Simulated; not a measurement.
The geometry has D2d symmetry (within 0.05 Å) and had no frequency check at the DFT level, so a distortion to lower symmetry isn't ruled out.

Species: GaSi34H36 nanodot (central Si replaced) (charge 0, multiplicity 2).

Method: PBE-D3(BJ)/def2-SVP. No frequencies were computed at this level.

Input:
```yaml
crystal:
  periodic: [false, false, false]
  atoms:
    - { symbol: Ga, position_ang: [0.0, 0.0, 0.0] }
    - { symbol: Si, position_ang: [-1.3575, -1.3575, 1.3575] }
    - { symbol: Si, position_ang: [-1.3575, 1.3575, -1.3575] }
    - { symbol: Si, position_ang: [1.3575, -1.3575, -1.3575] }
    - { symbol: Si, position_ang: [1.3575, 1.3575, 1.3575] }
    - { symbol: Si, position_ang: [-2.715, -2.715, 0.0] }
    - { symbol: Si, position_ang: [-2.715, 0.0, -2.715] }
    - { symbol: Si, position_ang: [-2.715, 0.0, 2.715] }
    - { symbol: Si, position_ang: [-2.715, 2.715, 0.0] }
    - { symbol: Si, position_ang: [0.0, -2.715, -2.715] }
    - { symbol: Si, position_ang: [0.0, -2.715, 2.715] }
    - { symbol: Si, position_ang: [0.0, 2.715, -2.715] }
    - { symbol: Si, position_ang: [0.0, 2.715, 2.715] }
    - { symbol: Si, position_ang: [2.715, -2.715, 0.0] }
    - { symbol: Si, position_ang: [2.715, 0.0, -2.715] }
    - { symbol: Si, position_ang: [2.715, 0.0, 2.715] }
    - { symbol: Si, position_ang: [2.715, 2.715, 0.0] }
    - { symbol: Si, position_ang: [-4.0725, -1.3575, -1.3575] }
    - { symbol: Si, position_ang: [-4.0725, 1.3575, 1.3575] }
    - { symbol: Si, position_ang: [-1.3575, -4.0725, -1.3575] }
    - { symbol: Si, position_ang: [-1.3575, -1.3575, -4.0725] }
    - { symbol: Si, position_ang: [-1.3575, 1.3575, 4.0725] }
    - { symbol: Si, position_ang: [-1.3575, 4.0725, 1.3575] }
    - { symbol: Si, position_ang: [1.3575, -4.0725, 1.3575] }
    - { symbol: Si, position_ang: [1.3575, -1.3575, 4.0725] }
    - { symbol: Si, position_ang: [1.3575, 1.3575, -4.0725] }
    - { symbol: Si, position_ang: [1.3575, 4.0725, -1.3575] }
    - { symbol: Si, position_ang: [4.0725, -1.3575, 1.3575] }
    - { symbol: Si, position_ang: [4.0725, 1.3575, -1.3575] }
    - { symbol: Si, position_ang: [-5.43, 0.0, 0.0] }
    - { symbol: Si, position_ang: [0.0, -5.43, 0.0] }
    - { symbol: Si, position_ang: [0.0, 0.0, -5.43] }
    - { symbol: Si, position_ang: [0.0, 0.0, 5.43] }
    - { symbol: Si, position_ang: [0.0, 5.43, 0.0] }
    - { symbol: Si, position_ang: [5.43, 0.0, 0.0] }
    - { symbol: H, position_ang: [-3.5579, -3.5579, 0.8429] }
    - { symbol: H, position_ang: [-3.5579, 0.8429, -3.5579] }
    - { symbol: H, position_ang: [-3.5579, -0.8429, 3.5579] }
    - { symbol: H, position_ang: [-3.5579, 3.5579, -0.8429] }
    - { symbol: H, position_ang: [0.8429, -3.5579, -3.5579] }
    - { symbol: H, position_ang: [-0.8429, -3.5579, 3.5579] }
    - { symbol: H, position_ang: [-0.8429, 3.5579, -3.5579] }
    - { symbol: H, position_ang: [0.8429, 3.5579, 3.5579] }
    - { symbol: H, position_ang: [3.5579, -3.5579, -0.8429] }
    - { symbol: H, position_ang: [3.5579, -0.8429, -3.5579] }
    - { symbol: H, position_ang: [3.5579, 0.8429, 3.5579] }
    - { symbol: H, position_ang: [3.5579, 3.5579, 0.8429] }
    - { symbol: H, position_ang: [-4.9154, -2.2004, -2.2004] }
    - { symbol: H, position_ang: [-4.9154, 2.2004, 2.2004] }
    - { symbol: H, position_ang: [-2.2004, -4.9154, -2.2004] }
    - { symbol: H, position_ang: [-2.2004, -2.2004, -4.9154] }
    - { symbol: H, position_ang: [-2.2004, 2.2004, 4.9154] }
    - { symbol: H, position_ang: [-2.2004, 4.9154, 2.2004] }
    - { symbol: H, position_ang: [2.2004, -4.9154, 2.2004] }
    - { symbol: H, position_ang: [2.2004, -2.2004, 4.9154] }
    - { symbol: H, position_ang: [2.2004, 2.2004, -4.9154] }
    - { symbol: H, position_ang: [2.2004, 4.9154, -2.2004] }
    - { symbol: H, position_ang: [4.9154, -2.2004, 2.2004] }
    - { symbol: H, position_ang: [4.9154, 2.2004, -2.2004] }
    - { symbol: H, position_ang: [-6.2729, 0.8429, -0.8429] }
    - { symbol: H, position_ang: [-6.2729, -0.8429, 0.8429] }
    - { symbol: H, position_ang: [0.8429, -6.2729, -0.8429] }
    - { symbol: H, position_ang: [-0.8429, -6.2729, 0.8429] }
    - { symbol: H, position_ang: [0.8429, -0.8429, -6.2729] }
    - { symbol: H, position_ang: [-0.8429, 0.8429, -6.2729] }
    - { symbol: H, position_ang: [0.8429, 0.8429, 6.2729] }
    - { symbol: H, position_ang: [-0.8429, -0.8429, 6.2729] }
    - { symbol: H, position_ang: [0.8429, 6.2729, 0.8429] }
    - { symbol: H, position_ang: [-0.8429, 6.2729, -0.8429] }
    - { symbol: H, position_ang: [6.2729, 0.8429, 0.8429] }
    - { symbol: H, position_ang: [6.2729, -0.8429, -0.8429] }
basis:
  gaussian: { orbitals: def2-svp }
hamiltonian:
  xc: pbe
  dispersion: d3bj
relax:
  max_steps: 150
  f_tol: 0.02
scf:
  lower_state_search: light
magnetization:
  spin_polarized: true
  initial_magnetization: 1
```

Output:

```
Functional definition: PBE
9107 factors; their error is unknown
mean field evaluation 1: about -320572.8159 eV, gradient 3.6e1 eV
mean field evaluation 2: about -320570.6273 eV, gradient 4.9e1 eV
mean field evaluation 4: about -320580.4461 eV, gradient 1.1e1 eV
mean field evaluation 8: about -320581.1265 eV, gradient 3.6e0 eV
mean field evaluation 16: about -320580.1062 eV, gradient 2.8e-1 eV
mean field evaluation 32: about -320580.1407 eV, gradient 7.4e-6 eV
mean field evaluation 64: about -320579.7139 eV, gradient 6.6e0 eV
mean field evaluation 96: about -320579.6654 eV, gradient 2.0e0 eV
mean field evaluation 128: about -320580.1145 eV, gradient 5.8e-1 eV
mean field evaluation 160: about -320580.1227 eV, gradient 2.0e-1 eV
mean field -320580.14069066 eV, -11781.1028733579 hartree, gradient 4.5e-6 eV, S^2 0.751261; 10 other end points of the search recorded, 0 dependent functions left out
reference -320580.14079228 eV, -11781.1028770925 hartree; 272, 271 occupied and 552, 553 virtual orbitals, 9107 factors
WARN: the results are in doubt because the forces break the atoms' symmetry
relax step   1: F+E_penalty+E_count = -320586.50370098 eV  Δ(F+E_penalty+E_count) = +0.000e0 eV  max|allowed force component| = 9.988e-1 eV/Å  Δτ_max = 0.0000 Å  (669 SCF iters, accepted)
these checks for a lower state are left out or cut short: starts, cluster_reference, orbital_swaps, neighbouring_geometries, increment
9107 factors; their error is unknown
mean field -320581.14819409 eV, -11781.1398984259 hartree, gradient 1.3e-5 eV, S^2 0.751560; 0 other end points of the search recorded, 0 dependent functions left out
reference -320581.14829921 eV, -11781.1399022890 hartree; 272, 271 occupied and 552, 553 virtual orbitals, 9107 factors
relax step   2: F+E_penalty+E_count = -320587.42600619 eV  Δ(F+E_penalty+E_count) = -9.223e-1 eV  max|allowed force component| = 3.494e-1 eV/Å  Δτ_max = 0.1918 Å  (48 SCF iters, accepted)
these checks for a lower state are left out or cut short: starts, cluster_reference, orbital_swaps, neighbouring_geometries, increment
9107 factors; their error is unknown
mean field evaluation 192: about -320582.4732 eV, gradient 1.6e-1 eV
mean field -320581.31915557 eV, -11781.1461811445 hartree, gradient 1.7e-5 eV, S^2 0.751629; 0 other end points of the search recorded, 0 dependent functions left out
reference -320581.31926221 eV, -11781.1461850636 hartree; 272, 271 occupied and 552, 553 virtual orbitals, 9107 factors
relax step   3: F+E_penalty+E_count = -320587.56900740 eV  Δ(F+E_penalty+E_count) = -1.430e-1 eV  max|allowed force component| = 7.122e-2 eV/Å  Δτ_max = 0.0893 Å  (43 SCF iters, accepted)
these checks for a lower state are left out or cut short: starts, cluster_reference, orbital_swaps, neighbouring_geometries, increment
9107 factors; their error is unknown
mean field -320581.32927735 eV, -11781.1465531131 hartree, gradient 1.1e-5 eV, S^2 0.751632; 0 other end points of the search recorded, 0 dependent functions left out
reference -320581.32938393 eV, -11781.1465570298 hartree; 272, 271 occupied and 552, 553 virtual orbitals, 9107 factors
relax step   4: F+E_penalty+E_count = -320587.58512513 eV  Δ(F+E_penalty+E_count) = -1.612e-2 eV  max|allowed force component| = 3.533e-2 eV/Å  Δτ_max = 0.0270 Å  (44 SCF iters, accepted)
these checks for a lower state are left out or cut short: starts, cluster_reference, orbital_swaps, neighbouring_geometries, increment
9107 factors; their error is unknown
mean field -320581.32935634 eV, -11781.1465560160 hartree, gradient 2.5e-5 eV, S^2 0.751646; 0 other end points of the search recorded, 0 dependent functions left out
reference -320581.32946288 eV, -11781.1465599311 hartree; 272, 271 occupied and 552, 553 virtual orbitals, 9107 factors
relax step   5: F+E_penalty+E_count = -320587.58684957 eV  Δ(F+E_penalty+E_count) = -1.724e-3 eV  max|allowed force component| = 1.333e-2 eV/Å  Δτ_max = 0.0056 Å  (38 SCF iters, accepted)
9107 factors; their error is unknown
mean field evaluation 224: about -320582.3645 eV, gradient 1.4e0 eV
mean field evaluation 256: about -320581.2905 eV, gradient 1.9e0 eV
mean field evaluation 288: about -320580.9761 eV, gradient 2.1e0 eV
mean field evaluation 320: about -320580.3942 eV, gradient 3.6e-1 eV
mean field -320581.32935634 eV, -11781.1465560160 hartree, gradient 2.5e-5 eV, S^2 0.751646; 9 other end points of the search recorded, 0 dependent functions left out
reference -320581.32946288 eV, -11781.1465599311 hartree; 272, 271 occupied and 552, 553 virtual orbitals, 9107 factors
Total energy: -320587.58695611 eV, -11781.3765185658 hartree
Atom 0 at     0.000000    -0.000000     0.000000 Å, force     0.000000     0.000000     0.000000 eV/Å
Atom 1 at    -1.440955    -1.322650     1.440955 Å, force    -0.004917    -0.005588     0.004917 eV/Å
Atom 2 at    -1.440955     1.322650    -1.440955 Å, force    -0.004917     0.005588    -0.004917 eV/Å
Atom 3 at     1.440955    -1.322650    -1.440955 Å, force     0.004917    -0.005588    -0.004917 eV/Å
Atom 4 at     1.440955     1.322650     1.440955 Å, force     0.004917     0.005588     0.004917 eV/Å
Atom 5 at    -2.735084    -2.667370    -0.003106 Å, force     0.002407     0.001445     0.005284 eV/Å
Atom 6 at    -2.800599    -0.010229    -2.800599 Å, force    -0.007078    -0.013334    -0.007078 eV/Å
Atom 7 at    -2.800599     0.010229     2.800599 Å, force    -0.007078     0.013334     0.007078 eV/Å
Atom 8 at    -2.735084     2.667370     0.003106 Å, force     0.002407    -0.001445    -0.005284 eV/Å
Atom 9 at    -0.003106    -2.667370    -2.735084 Å, force     0.005284     0.001445     0.002407 eV/Å
Atom 10 at     0.003106    -2.667369     2.735084 Å, force    -0.005284     0.001445    -0.002407 eV/Å
Atom 11 at     0.003106     2.667369    -2.735084 Å, force    -0.005284    -0.001445     0.002407 eV/Å
Atom 12 at    -0.003106     2.667370     2.735084 Å, force     0.005284    -0.001445    -0.002407 eV/Å
Atom 13 at     2.735084    -2.667370     0.003106 Å, force    -0.002407     0.001445    -0.005284 eV/Å
Atom 14 at     2.800599     0.010229    -2.800599 Å, force     0.007078     0.013334    -0.007078 eV/Å
Atom 15 at     2.800599    -0.010229     2.800599 Å, force     0.007078    -0.013334     0.007078 eV/Å
Atom 16 at     2.735084     2.667370    -0.003106 Å, force    -0.002407    -0.001445     0.005284 eV/Å
Atom 17 at    -4.123932    -1.344618    -1.374328 Å, force    -0.000329    -0.001111    -0.000804 eV/Å
Atom 18 at    -4.123932     1.344618     1.374328 Å, force    -0.000329     0.001111     0.000804 eV/Å
Atom 19 at    -1.349948    -4.018900    -1.349948 Å, force     0.002213     0.004817     0.002213 eV/Å
Atom 20 at    -1.374328    -1.344618    -4.123932 Å, force    -0.000804    -0.001111    -0.000329 eV/Å
Atom 21 at    -1.374328     1.344618     4.123932 Å, force    -0.000804     0.001111     0.000329 eV/Å
Atom 22 at    -1.349948     4.018900     1.349948 Å, force     0.002213    -0.004817    -0.002213 eV/Å
Atom 23 at     1.349948    -4.018900     1.349948 Å, force    -0.002213     0.004817    -0.002213 eV/Å
Atom 24 at     1.374328    -1.344618     4.123932 Å, force     0.000804    -0.001111     0.000329 eV/Å
Atom 25 at     1.374328     1.344618    -4.123932 Å, force     0.000804     0.001111    -0.000329 eV/Å
Atom 26 at     1.349948     4.018900    -1.349948 Å, force    -0.002213    -0.004817     0.002213 eV/Å
Atom 27 at     4.123932    -1.344618     1.374328 Å, force     0.000329    -0.001111     0.000804 eV/Å
Atom 28 at     4.123932     1.344618    -1.374328 Å, force     0.000329     0.001111    -0.000804 eV/Å
Atom 29 at    -5.489385     0.000000    -0.000000 Å, force     0.001140    -0.000000    -0.000000 eV/Å
Atom 30 at    -0.000000    -5.397154    -0.000000 Å, force    -0.000000    -0.007155     0.000000 eV/Å
Atom 31 at    -0.000000    -0.000000    -5.489385 Å, force    -0.000000     0.000000     0.001140 eV/Å
Atom 32 at    -0.000000     0.000000     5.489385 Å, force    -0.000000    -0.000000    -0.001140 eV/Å
Atom 33 at    -0.000000     5.397154     0.000000 Å, force    -0.000000     0.007155    -0.000000 eV/Å
Atom 34 at     5.489385     0.000000     0.000000 Å, force    -0.001140    -0.000000    -0.000000 eV/Å
Atom 35 at    -3.616898    -3.559479     0.845855 Å, force     0.003452    -0.002718    -0.005899 eV/Å
Atom 36 at    -3.688290     0.832326    -3.688290 Å, force     0.001479    -0.000972     0.001479 eV/Å
Atom 37 at    -3.688290    -0.832326     3.688290 Å, force     0.001479     0.000972    -0.001479 eV/Å
Atom 38 at    -3.616898     3.559479    -0.845855 Å, force     0.003452     0.002718     0.005899 eV/Å
Atom 39 at     0.845855    -3.559479    -3.616898 Å, force    -0.005899    -0.002718     0.003452 eV/Å
Atom 40 at    -0.845855    -3.559479     3.616898 Å, force     0.005899    -0.002718    -0.003452 eV/Å
Atom 41 at    -0.845855     3.559479    -3.616898 Å, force     0.005899     0.002718     0.003452 eV/Å
Atom 42 at     0.845855     3.559479     3.616898 Å, force    -0.005899     0.002718    -0.003452 eV/Å
Atom 43 at     3.616898    -3.559479    -0.845855 Å, force    -0.003452    -0.002718     0.005899 eV/Å
Atom 44 at     3.688290    -0.832326    -3.688290 Å, force    -0.001479     0.000972     0.001479 eV/Å
Atom 45 at     3.688290     0.832326     3.688290 Å, force    -0.001479    -0.000972    -0.001479 eV/Å
Atom 46 at     3.616898     3.559479     0.845855 Å, force    -0.003452     0.002718    -0.005899 eV/Å
Atom 47 at    -4.981698    -2.264646    -2.214588 Å, force     0.001088    -0.002381     0.006512 eV/Å
Atom 48 at    -4.981698     2.264646     2.214588 Å, force     0.001088     0.002381    -0.006512 eV/Å
Atom 49 at    -2.237323    -4.863972    -2.237323 Å, force     0.000491     0.002704     0.000491 eV/Å
Atom 50 at    -2.214588    -2.264646    -4.981698 Å, force     0.006512    -0.002381     0.001088 eV/Å
Atom 51 at    -2.214588     2.264646     4.981698 Å, force     0.006512     0.002381    -0.001088 eV/Å
Atom 52 at    -2.237323     4.863972     2.237323 Å, force     0.000491    -0.002704    -0.000491 eV/Å
Atom 53 at     2.237323    -4.863972     2.237323 Å, force    -0.000491     0.002704    -0.000491 eV/Å
Atom 54 at     2.214588    -2.264646     4.981698 Å, force    -0.006512    -0.002381    -0.001088 eV/Å
Atom 55 at     2.214588     2.264646    -4.981698 Å, force    -0.006512     0.002381     0.001088 eV/Å
Atom 56 at     2.237323     4.863972    -2.237323 Å, force    -0.000491    -0.002704     0.000491 eV/Å
Atom 57 at     4.981698    -2.264646     2.214588 Å, force    -0.001088    -0.002381    -0.006512 eV/Å
Atom 58 at     4.981698     2.264646    -2.214588 Å, force    -0.001088     0.002381     0.006512 eV/Å
Atom 59 at    -6.373402     0.882068    -0.848169 Å, force     0.001227     0.000202     0.003177 eV/Å
Atom 60 at    -6.373402    -0.882068     0.848169 Å, force     0.001227    -0.000202    -0.003177 eV/Å
Atom 61 at     0.865735    -6.280135    -0.865735 Å, force    -0.001234     0.002669     0.001234 eV/Å
Atom 62 at    -0.865735    -6.280135     0.865735 Å, force     0.001234     0.002669    -0.001234 eV/Å
Atom 63 at     0.848169    -0.882068    -6.373402 Å, force    -0.003177    -0.000202     0.001227 eV/Å
Atom 64 at    -0.848169     0.882068    -6.373402 Å, force     0.003177     0.000202     0.001227 eV/Å
Atom 65 at     0.848169     0.882068     6.373402 Å, force    -0.003177     0.000202    -0.001227 eV/Å
Atom 66 at    -0.848169    -0.882068     6.373402 Å, force     0.003177    -0.000202    -0.001227 eV/Å
Atom 67 at     0.865735     6.280135     0.865735 Å, force    -0.001234    -0.002669    -0.001234 eV/Å
Atom 68 at    -0.865735     6.280135    -0.865735 Å, force     0.001234    -0.002669     0.001234 eV/Å
Atom 69 at     6.373402     0.882068     0.848169 Å, force    -0.001227     0.000202    -0.003177 eV/Å
Atom 70 at     6.373402    -0.882068    -0.848169 Å, force    -0.001227    -0.000202     0.003177 eV/Å
Dipole moment:    -0.000000    -0.000000    -0.000000 e Å
```

Cost: about 4 core-hours (a rough figure).
